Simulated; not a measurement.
The numbers below are computed, except where a source is named.
All-electron atom: Sr7+ in [Ar] 3d(3/2: 3, 5/2: 6) 4s2 4p(1/2: 2, 3/2: 0) (not the ground configuration).

Code: a radial shooting solver on a logarithmic mesh with Libxc functionals. Model: Dirac Kohn-Sham, relativistic LDA (MacDonald-Vosko exchange, VWN5 correlation), spin-unpolarised, spherical densities, finite nucleus; Fermi nuclear charge, rms radius 4.224 fm.

Energy parts (eV):
| part | energy |
|---|---|
| total | -85823.052 |
| kinetic | 88219.162 |
| electron-nucleus | -203340.315 |
| Hartree | 31843.752 |
| exchange-correlation | -2545.651 |

Orbitals (lengths in bohr, moments of r in powers of bohr; <r^-3> diverges for s and p1/2; r(90%) holds 90 % of the orbital's charge):
orbital,occ.,eigenvalue (eV),<r^-3>,r(90%),<r>
1s1/2,2,-15980.28,-,0.0703,0.03929
2s1/2,2,-2280.385,-,0.267,0.1726
2p1/2,2,-2090.894,-,0.242,0.1477
2p3/2,4,-2022.969,1705,0.247,0.1518
3s1/2,2,-455.0480,-,0.723,0.4880
3p1/2,2,-385.7629,-,0.735,0.4849
3p3/2,4,-374.9749,273.7,0.750,0.4948
3d3/2,3,-252.7933,38.30,0.771,0.4795
3d5/2,6,-250.8485,36.86,0.776,0.4828
4s1/2,2,-138.2893,-,1.72,1.197
4p1/2,2,-117.6614,-,1.85,1.275
4p3/2,0,-115.7697,48.39,1.87,1.294

The highest occupied level is 4p1/2 at -117.66 eV. The electron density at the nucleus is 6.043e+04 e/bohr^3. Summed over all electrons, <r^2> = 11.89 bohr^2, which gives a Langevin (diamagnetic) susceptibility term of -9.42 x 10^-6 cm^3/mol.

Timing: the calculation behind this took 0.09 s of wall time on one thread (processor not recorded).
